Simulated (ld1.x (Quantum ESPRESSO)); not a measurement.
**H (Z = 1) TM: all-electron and pseudo phase curves**

- Element: hydrogen (H)
- Generator: ld1.x (Quantum ESPRESSO) 7.5
- Type: norm-conserving Troullier–Martins (Kleinman–Bylander form)
- Functional: PBE
- Relativity: scalar-relativistic
- Frozen core: none
- Valence charge: 1
- Reference configuration: 1s1
- Partial waves: 2p channel at -0.15 Ry: rc 1.10 bohr; 1s (bound): rc 1.20 bohr
- Local potential: the s channel
- Core correction: none

The phase is arctan(r·u′/u) with u = r·R(r), unwrapped; energies in Ry, scanned from -2 to 5 Ry. A pole is an energy at which the radial function vanishes at the test radius. The pseudo phase is shifted by a multiple of π to meet the all-electron one at the reference energy, and phase errors are pseudo minus all-electron; the curves can meet again beyond the range given. Levels narrower than the energy grid can be missing from the lists of poles.

```csv
channel,radius (bohr),reference energy (Ry),"poles, all-electron","poles, pseudo",unbroken range about the reference energy with phases within 0.05 rad,phase error 1 Ry above the reference energy (rad)
s,1.29,-0.48,2.48,2.53,the whole range,+0.002
p,1.29,-0.15,none,none,the whole range,-0.000
```

Phases in the s channel:

```json
{"E (Ry)": "-2.00", "all-electron": "0.821", "pseudo": "0.823"}
{"E (Ry)": "-1.76", "all-electron": "0.741", "pseudo": "0.743"}
{"E (Ry)": "-1.52", "all-electron": "0.639", "pseudo": "0.640"}
{"E (Ry)": "-1.28", "all-electron": "0.507", "pseudo": "0.508"}
{"E (Ry)": "-1.04", "all-electron": "0.336", "pseudo": "0.337"}
{"E (Ry)": "-0.80", "all-electron": "0.120", "pseudo": "0.120"}
{"E (Ry)": "-0.56", "all-electron": "-0.135", "pseudo": "-0.135"}
{"E (Ry)": "-0.32", "all-electron": "-0.403", "pseudo": "-0.403"}
{"E (Ry)": "-0.08", "all-electron": "-0.651", "pseudo": "-0.650"}
{"E (Ry)": "0.16", "all-electron": "-0.857", "pseudo": "-0.856"}
{"E (Ry)": "0.40", "all-electron": "-1.019", "pseudo": "-1.017"}
{"E (Ry)": "0.64", "all-electron": "-1.144", "pseudo": "-1.142"}
{"E (Ry)": "0.88", "all-electron": "-1.242", "pseudo": "-1.239"}
{"E (Ry)": "1.12", "all-electron": "-1.320", "pseudo": "-1.317"}
{"E (Ry)": "1.36", "all-electron": "-1.383", "pseudo": "-1.379"}
{"E (Ry)": "1.60", "all-electron": "-1.435", "pseudo": "-1.431"}
{"E (Ry)": "1.84", "all-electron": "-1.479", "pseudo": "-1.475"}
{"E (Ry)": "2.08", "all-electron": "-1.517", "pseudo": "-1.512"}
{"E (Ry)": "2.32", "all-electron": "-1.551", "pseudo": "-1.545"}
{"E (Ry)": "2.56", "all-electron": "-1.580", "pseudo": "-1.574"}
{"E (Ry)": "2.80", "all-electron": "-1.607", "pseudo": "-1.601"}
{"E (Ry)": "3.04", "all-electron": "-1.633", "pseudo": "-1.625"}
{"E (Ry)": "3.28", "all-electron": "-1.656", "pseudo": "-1.648"}
{"E (Ry)": "3.52", "all-electron": "-1.678", "pseudo": "-1.669"}
{"E (Ry)": "3.76", "all-electron": "-1.700", "pseudo": "-1.690"}
{"E (Ry)": "4.00", "all-electron": "-1.720", "pseudo": "-1.710"}
{"E (Ry)": "4.24", "all-electron": "-1.741", "pseudo": "-1.729"}
{"E (Ry)": "4.48", "all-electron": "-1.761", "pseudo": "-1.748"}
{"E (Ry)": "4.72", "all-electron": "-1.782", "pseudo": "-1.767"}
{"E (Ry)": "4.96", "all-electron": "-1.803", "pseudo": "-1.787"}
```

The run behind this took 0.27 s of wall time on one thread (processor not recorded).
